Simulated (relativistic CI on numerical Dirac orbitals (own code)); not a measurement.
Pa³⁺: 4f photoemission

Computed with this model: Dirac-Coulomb-Breit CI, orbitals from a KLI potential per configuration, a model potential for QED, valence Slater integrals scaled by 0.8, multiplet model of photoemission in the sudden approximation; configurations [Rn] 5f2 → [Xe] 4f13 5d10 5f2 6s2 6p6; 300 K; Lorentzian 0.5 eV and Gaussian 0.6 eV FWHM. Energies are those of the free ion, without screening or charge transfer. The energies are binding energies and can lie tens of eV above those of solids. S is read from ⟨S²⟩ = S(S + 1).

Computed curve for free ion, scaled to 100 at the maximum (points under 2 are left out and the grid is thinned):

| Energy (eV) | Intensity |
| --- | --- |
| 383.3 | 2.0 |
| 383.5 | 2.4 |
| 383.8 | 3.1 |
| 384.0 | 3.8 |
| 384.2 | 4.8 |
| 384.4 | 6.3 |
| 384.7 | 10.6 |
| 384.9 | 16.5 |
| 385.1 | 27.6 |
| 385.3 | 45.6 |
| 385.6 | 79.2 |
| 385.8 | 94.8 |
| 386.0 | 100.0 |
| 386.2 | 95.4 |
| 386.5 | 73.9 |
| 386.7 | 56.8 |
| 386.9 | 43.3 |
| 387.1 | 33.3 |
| 387.4 | 21.5 |
| 387.6 | 15.2 |
| 387.8 | 10.5 |
| 388.0 | 7.4 |
| 388.3 | 4.8 |
| 388.5 | 3.8 |
| 388.7 | 3.1 |
| 388.9 | 2.6 |
| 389.2 | 2.1 |
| 390.6 | 2.3 |
| 390.8 | 2.9 |
| 391.0 | 3.1 |
| 391.3 | 2.6 |
| 393.6 | 2.1 |
| 393.8 | 2.4 |
| 394.0 | 2.9 |
| 394.3 | 4.1 |
| 394.5 | 5.5 |
| 394.7 | 7.8 |
| 394.9 | 12.2 |
| 395.2 | 26.7 |
| 395.4 | 42.5 |
| 395.6 | 57.8 |
| 395.8 | 66.4 |
| 396.1 | 66.3 |
| 396.3 | 59.7 |
| 396.5 | 49.1 |
| 396.7 | 38.5 |
| 397.0 | 27.8 |
| 397.2 | 22.2 |
| 397.4 | 16.3 |
| 397.6 | 11.0 |
| 397.9 | 6.1 |
| 398.1 | 4.4 |
| 398.3 | 3.3 |
| 398.5 | 2.6 |
| 404.2 | 2.1 |
| 404.4 | 3.4 |
| 404.6 | 4.7 |
| 404.8 | 5.1 |
| 405.1 | 3.5 |
| 405.3 | 2.1 |

The ground state has S = 0.94, and the centroid lies at 390.56 eV.
